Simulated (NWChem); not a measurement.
System: CH7AlO3; SMILES of its parts O.[OH][Al]([OH])[CH3]

```xyz
12

Al    -0.0243     0.1683    -0.1118
C     -0.0349     2.0819     0.2984
H      0.2100     2.6930    -0.5963
H      0.6926     2.3553     1.0910
H     -1.0408     2.4020     0.6420
O      1.4496    -0.7670    -0.2663
H      2.3278    -0.3590    -0.2927
O     -1.3917    -0.5680    -0.9654
H     -1.3498    -0.8697    -1.8846
O     -0.7007    -0.9691     1.4161
H      0.0501    -1.6036     1.4442
H     -1.3309    -1.3616     0.7441
```
Atoms are numbered in this order, from 1.

Program: NWChem. Pople sets run with spherical d functions. Geometry: optimised at PBE-D3(BJ)/def2-SVP. No frequency run checked for a minimum. Atomic charges in e: unrestrained fits to the electrostatic potential beside Mulliken populations; buried atoms are poorly determined by the fit.

**Question.** Predict the results for Hartree-Fock/6-31G*. Quantities: ESP Al1; Mulliken Al1; ESP C2; Mulliken C2; ESP O6; Mulliken O6; ESP O8; Mulliken O8; ESP O10; Mulliken O10; relative RMS misfit of the potential (%).

**Answer.** The ESP Al1 is 1.24, the Mulliken Al1 is 1.25 and the ESP C2 is -0.65. The Mulliken C2 comes out as -0.82, the ESP O6 is -0.97 and the Mulliken O6 is -0.99. The ESP O8 is -0.98, the Mulliken O8 comes out as -1.01 and the ESP O10 comes out as -0.74. The Mulliken O10 comes out as -0.94 and the relative RMS misfit of the potential (%) is 20.
